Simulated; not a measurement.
Species: C4 (charge 0, triplet). SMILES: [C][C][C][C]
Geometry from a B3LYP-D3(BJ)/def2-TZVP optimisation:
```xyz
4

C      0.0000     0.0000    -1.9483
C      0.0000     0.0000    -0.6434
C      0.0000     0.0000     0.6434
C      0.0000     0.0000     1.9483
```
Charge 0, spin multiplicity 3.

Quantity: enthalpy of formation at 298 K (from the atomisation energy, B3LYP-D3(BJ)/def2-TZVP harmonic zero-point and thermal terms, and the atoms' measured enthalpies of formation; no spin-orbit or core terms), in kJ/mol. Cores are frozen in MP2, double hybrids, RPA and coupled cluster. Open shells: UHF or UKS. Spin-orbit coupling is left out. No relativistic terms. Basis-set limits of correlation are two-point, X^-3; Hartree-Fock from the larger set. [CCSD(T)-MP2]/basis is that difference in the basis named.

```
level                     program  enthalpy of formation at 298 K (kJ/mol)
-----------------  --------------  ---------------------------------------
HF/6-31G                  unnamed                                   1811.7
PBE-D4/def2-TZVPD  unnamed + dftd4                                    870.7
r2SCAN/def2-TZVPD         unnamed                                    997.6
B97M-V/def2-TZVPD         unnamed                                    980.0
```

Problem. What does RI-MP2/CBS(aug-cc-pVTZ,aug-cc-pVQZ)+[CCSD(T)-MP2]/aug-cc-pVTZ give?

Solution. 1079.4 kJ/mol
